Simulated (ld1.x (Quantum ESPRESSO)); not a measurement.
iron: excitation energies, all-electron against ultrasoft

iron (Fe), ultrasoft, made with ld1.x (Quantum ESPRESSO) 7.5 (LDA (PZ), scalar-relativistic). Core [Ne], reference 3s2 3p6 3d6 4s1 4p0 (charge +1). Waves: 3s (bound): rcut 1.10, rcutus 1.25 bohr; 4s (bound): rcut 1.10, rcutus 1.25 bohr; 3p (bound): rcut 1.25, rcutus 1.60 bohr; 4p (bound, empty): rcut 1.25, rcutus 1.60 bohr; 3d (bound): rcut 1.10, rcutus 1.30 bohr; 3d channel at 3.2 Ry: rcut 1.10, rcutus 1.30 bohr. Local part: all-electron potential smoothed inside 1.05 bohr (lloc = -1). Core correction: none. Augmentation charge: PSQ, inside the norm-conserving radii.

Energies are relative to the spin-unpolarised reference configuration 3s2 3p6 3d6 4s1 4p0; without spin polarisation the order of configurations can differ from experiment. Not all tests gave a result: test run stopped at test 6 of 9 (negative rho). The frozen-core shift is the all-electron ΔE with the core orbitals held at their reference shape minus the fully relaxed ΔE.

Its overlap operator is not positive definite in a basis up to 400 Ry (lowest eigenvalue p -1.88), so the file is unfit for use: the generalised eigenproblem breaks down once the basis is large enough, and its test numbers describe a broken file.

| valence configuration | charge | ΔE all-electron (eV) | error AE − PS (meV) | frozen-core shift (meV) |
| --- | --- | --- | --- | --- |
| 3s2 3p6 3d6 4s2 4p0 | 0 | -8.981 | -4.7 | -0.8 |
| 3s2 3p6 3d6 4s0 4p0 | +2 | 16.492 | -13 | +1.3 |
| 3s2 3p6 3d5 4s0 4p0 | +3 | 51.021 | -219 | -1.6 |
| 3s2 3p6 3d6.5 4s1.5 4p0 | 0 | -9.730 | -8.2 | +0.6 |
| 3s2 3p5 3d6 4s2 4p0 | +1 | 58.604 | -483 | +16 |

A variational frozen-core shift is positive and of second order in the change. This column holds negative values, so the frozen-core run of ld1.x carries numerical noise or an error of first order here, and the column gives no more than the rough size of the effect.

The ghost test of this file was not conclusive.

The calculation behind this took 3.8 s of wall time on one thread (processor not recorded).
